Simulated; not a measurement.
Someone meant to run B3LYP/STO-3G on C4H9S, charge -1, singlet, at a GFN2-xTB geometry (a state made from the parent by changing its charge) (a gas-phase anion, which may not be bound at this level).

The program was given this input:
Input:
```yaml
crystal:
  periodic: [false, false, false]
  atoms:
    - {symbol: C, position_ang: [-0.71727495, 0.96441229, -1.13131301]}
    - {symbol: C, position_ang: [-0.06713479, -0.11179185, -0.25773908]}
    - {symbol: C, position_ang: [1.20314847, -0.62177287, -0.94354428]}
    - {symbol: C, position_ang: [-1.04572441, -1.27489468, -0.07448199]}
    - {symbol: S, position_ang: [0.35565733, 0.59223522, 1.36541405]}
    - {symbol: H, position_ang: [-0.98480026, 0.57127017, -2.11904442]}
    - {symbol: H, position_ang: [-1.61718073, 1.33939765, -0.64573504]}
    - {symbol: H, position_ang: [-0.03063061, 1.80016647, -1.25884701]}
    - {symbol: H, position_ang: [1.67713474, -1.38156184, -0.32363449]}
    - {symbol: H, position_ang: [0.98218088, -1.05336963, -1.92672352]}
    - {symbol: H, position_ang: [1.90885149, 0.19823967, -1.06921482]}
    - {symbol: H, position_ang: [-1.32121247, -1.72232538, -1.03659215]}
    - {symbol: H, position_ang: [-1.94888979, -0.92213268, 0.42158419]}
    - {symbol: H, position_ang: [-0.59405643, -2.04116537, 0.55405255]}
basis:
  gaussian:
    orbitals: STO-3G
hamiltonian:
  xc: b3lyp
```

The log (banner, timings and long lists left out):

```
Functional definition: B3LYP
509 factors; integrals over basis functions are off by at most 2.9e-5 eV
mean field evaluation 1: about -14958.0746 eV, gradient 8.8e0 eV
mean field evaluation 2: about -14958.0252 eV, gradient 8.8e0 eV
mean field evaluation 4: about -14958.3032 eV, gradient 3.1e-1 eV
mean field evaluation 8: about -14958.3036 eV, gradient 2.6e-3 eV
mean field evaluation 16: about -14684.4188 eV, gradient 1.7e2 eV
mean field evaluation 32: about -14958.3036 eV, gradient 7.7e-5 eV
mean field -14958.30364116 eV, -549.7075197102 hartree, gradient 3.5e-6 eV, S^2 0.750000; 1 other end points of the search recorded, 0 dependent functions left out
reference -14958.30383647 eV, -549.7075268878 hartree; 25, 24 occupied and 13, 14 virtual orbitals, 509 factors
Total energy: -14958.30383647 eV, -549.7075268878 hartree
```

Find the mistake and give the fix.

The charge was left out, so it was taken as 0. The run ends without an error, but with the wrong result: -549.70753 Eh against -549.56447 Eh for the correct input (-89.8 kcal/mol). Signs: <S^2> 0.75 in place of 0.00. Mend: total_charge -1.
```diff
   xc: b3lyp
+total_charge: -1
```
